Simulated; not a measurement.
Reactions of `OB(F)[NH][AlH2]`.

Calculated with an electronic-structure code (gas phase, PBE0-D4/def2-TZVP geometries, no zero-point term in ΔE). CCSD(T)/CBS is the MP2 limit (def2-TZVPP, def2-QZVPP) plus CCSD(T) − MP2 in def2-TZVPP, frozen cores. This one scheme is used for every species. DFT in def2-TZVPP. For Br outer-core shells are correlated without core-valence functions, which leaves a few kJ/mol of doubt a bond. Scalar relativity is left out up to krypton. One conformer a species, not always the lowest. Close contacts that the SMILES don't draw, and that count in the energies: Al···F 2.01 Å in `CB(F)[NH][AlH2]`.

```
                                                                      reaction  HF/CBS(def2) (eV)  PBE-D4 (eV)  ωB97M-V (eV)  CCSD(T)/CBS(def2) (eV)
     `OB(F)[NH][AlH2]` + `F[SiH2][SiH3]` → `OB(F)[SiH3]` + `F[SiH2][NH][AlH2]`               0.45         0.42          0.36                    0.36
                           `OB(F)[NH][AlH2]` + CH₃OH → `C[O][AlH2]` + `NB(O)F`              -0.41        -0.36         -0.36                   -0.35
       `OB(F)[NH][AlH2]` + `C[Si](C)(C)C` → `CB(F)[NH][AlH2]` + `C[Si](C)(C)O`               0.24         0.18          0.12                    0.11
               `OB(F)[NH][AlH2]` + `CS[SiH3]` → `OB(F)S[SiH3]` + `C[NH][AlH2]`               0.83         0.62          0.72                    0.72
                       `OB(F)[NH][AlH2]` + `FCBr` → `OB(F)Br` + `FC[NH][AlH2]`               0.18         0.08          0.12                    0.11
                            `OB(F)[NH][AlH2]` + H–F → `OB(F)F` + `[NH2][AlH2]`              -0.57        -0.41         -0.44                   -0.38
                            `OB(F)[NH][AlH2]` + NH₃ → `[NH2][AlH2]` + `NB(O)F`               0.03         0.03          0.04                    0.06
                       `OB(F)[NH][AlH2]` + `CCOC` → `COB(O)F` + `CC[NH][AlH2]`              -0.17        -0.21         -0.19                   -0.22
`OB(F)[NH][AlH2]` + `[CH2]1[CH2][AlH]1` → `OB[NH][AlH2]` + `F[CH]1[CH2][AlH]1`               2.63         2.28          2.46                    2.48
       `OB(F)[NH][AlH2]` + `[SiH3]O[SiH3]` → `OBF` + `[AlH2][NH][SiH2]O[SiH3]`               0.30         0.22          0.22                    0.19
```

Largest T1 diagnostic: 0.014, for `OB(F)[SiH3]`.

Wall times of runs on species here (2 to 17 atoms): PBE-D4/def2-TZVPP single point (29 runs), 0.2 to 8 s each on 2 to 4 threads, plus one NVIDIA H100 GPU for one of the runs; wB97M-V/def2-TZVPP single point (29 runs), 0.55 to 30 s each on 2 to 4 threads, plus one NVIDIA H100 GPU for one of the runs; PBE0-D4/def2-TZVP relaxation (29 runs), 0.76 to 94 s each on 2 to 4 threads, plus one NVIDIA H100 GPU for 2 of the runs; CCSD(T)/def2-QZVPP single point (6 runs), 0.75 to 87 s each on 2 to 4 threads. They ran on various AMD EPYC, Arm Neoverse and Intel Xeon processors (where recorded). Some hosts and some GPUs were shared with other jobs. The program was a development build.
